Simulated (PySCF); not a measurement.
C3H4BF (SMILES C#CB(C)F), singlet, geometry from GFN2-xTB; B3LYP/6-31G*, IEF-PCM(chloroform) (PySCF).

PySCF was given this input:
```python
from pyscf import gto, scf, dft, solvent

mol = gto.Mole()
mol.atom = '''
    B     0.365949    0.211401    0.042577
    C    -1.017286   -0.348152   -0.237303
    C    -2.111347   -0.803748   -0.450122
    H    -3.067399   -1.201720   -0.635749
    F     0.680906    1.392759   -0.470161
    C     1.445892   -0.550099    0.906559
    H     1.834798    0.096538    1.691454
    H     2.299464   -0.814562    0.283064
    H     1.071682   -1.460096    1.364993
'''
mol.basis = '6-31g*'
mol.charge = 0
mol.spin = 0
mol.verbose = 3
mol.build()

mf = dft.RKS(mol)
mf.xc = 'b3lyp'
mf = mf.PCM()
mf.with_solvent.method = 'IEF-PCM'
mf.with_solvent.eps = 4.7113
mf.with_solvent.vdw_scale = 1.0
mf.kernel()
mf.analyze()
```

### Question
Predict the main parts of the log of this PySCF run.

### Answer

```
WARN: PCM is an experimental feature. It is still in testing.
Features and APIs may be changed in the future.

converged SCF energy = -241.428077291927
**** MO energy ****
MO #1   energy= -24.695709346524   occ= 2
MO #2   energy= -10.1905093219541  occ= 2
MO #3   energy= -10.1669240055897  occ= 2
MO #4   energy= -10.1427511464298  occ= 2
MO #5   energy= -6.80338618988798  occ= 2
MO #6   energy= -1.20564950989353  occ= 2
MO #7   energy= -0.752223479476504 occ= 2
MO #8   energy= -0.693726695108365 occ= 2
MO #9   energy= -0.573089385512435 occ= 2
MO #10  energy= -0.531055781243298 occ= 2
MO #11  energy= -0.484597722409468 occ= 2
MO #12  energy= -0.452718540772967 occ= 2
MO #13  energy= -0.439330300908906 occ= 2
MO #14  energy= -0.386372932188689 occ= 2
MO #15  energy= -0.382581739270421 occ= 2
MO #16  energy= -0.327772124838293 occ= 2
MO #17  energy= -0.296138410448048 occ= 2
MO #18  energy= -0.283705438139364 occ= 2
MO #19  energy= -0.0409897394988228 occ= 0
MO #20  energy= 0.0396020556607635 occ= 0
MO #21  energy= 0.127417858494864  occ= 0
MO #22  energy= 0.129392240608522  occ= 0
MO #23  energy= 0.145141081719365  occ= 0
MO #24  energy= 0.175778329455422  occ= 0
MO #25  energy= 0.192848118542847  occ= 0
MO #26  energy= 0.230500566741498  occ= 0
 ** Mulliken atomic charges  **
charge of    0B =      0.39914
charge of    1C =     -0.14054
charge of    2C =     -0.13025
charge of    3H =      0.18803
charge of    4F =     -0.26553
charge of    5C =     -0.43149
charge of    6H =      0.12872
charge of    7H =      0.13249
charge of    8H =      0.11943
Dipole moment(X, Y, Z, Debye): -0.61018, -1.35460,  0.43892
```
